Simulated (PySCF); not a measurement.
# Vertical excitation energies

C4H9FOSi2.
SMILES: `O=C(/C=C/F)[SiH2]C[SiH3]`

Method used: TDDFT PBE0/def2-SVPD, vertical, gas phase, core orbitals frozen in the response in PySCF. Geometry: GFN2-xTB, one conformer, isolated molecule. Torsions of this conformer, `[O:1]=[C:2](/[CH:3]=[CH:4]/[F:5])[SiH2:6][CH2:7][SiH3:8]`: O1–C2–C3–C4 4°, O1–C2–Si6–C7 91°, C2–Si6–C7–Si8 59°.

| state | E (eV) | ν̃ (cm⁻¹) | f | main configurations (H = HOMO, L = LUMO) |
| --- | --- | --- | --- | --- |
| S1 | 2.89 | 23280 | 0.0012 | H→L (98%) |
| S2 | 5.42 | 43750 | 0.236 | H-1→L (96%) |
| S3 | 5.78 | 46600 | 0.014 | H-2→L (97%) |
| S4 | 6.12 | 49400 | 0.0064 | H→L+1 (74%), H→L+4 (12%) |
| S5 | 6.17 | 49740 | 0.0081 | H-3→L (89%) |
| S6 | 6.39 | 51520 | 0.023 | H→L+2 (89%) |
| S7 | 6.60 | 53210 | 0.036 | H→L+3 (68%), H→L+5 (16%) |
| S8 | 6.63 | 53500 | 0.013 | H→L+4 (42%), H-4→L (30%) |

Triplets, Tamm–Dancoff:

| state | E (eV) | λ (nm) | main configurations (H = HOMO, L = LUMO) |
| --- | --- | --- | --- |
| T1 | 2.33 | 532.2 | H→L (96%) |
| T2 | 3.32 | 373.9 | H-1→L (94%) |
| T3 | 5.44 | 227.8 | H-2→L (59%), H-9→L (13%) |

The lowest singlet lies at 2.89 eV (430 nm, visible) and is very weak; its leading configuration is HOMO→LUMO (98%). The most intense listed level is S2 at 5.42 eV (229 nm, f = 0.236), 2.54 eV above S1. Löwdin shares by element: HOMO oxygen 53%, carbon 26% or more, silicon 12% or more; LUMO carbon 59% or more, oxygen 21% (atoms not listed hold the other 20%). The listed states span 3.75 eV, and the widest gap between neighbours is 2.54 eV (S1 to S2). The oscillator strengths of these states sum to 0.336; summed over the whole spectrum of an exact calculation they would give the number of electrons, 78 (Thomas–Reiche–Kuhn). Weighted by f, the mean energy of these states is 5.70 eV. S1 lies in the visible range (380 to 750 nm), at 430 nm, f = 0.0012; light of that wavelength is violet, and its complementary colour is yellow-green; a Tamm–Dancoff triplet lies at 532 nm, without intensity as long as spin–orbit coupling is left out. Only the lowest 8 singlets were computed, as vertical energies without vibronic structure.

The run took 2.4 min of wall time (grids of density and orbitals included) on Intel Xeon at 2.50 GHz, one thread (shared host), and the process peaked at 1.1 GiB of memory.
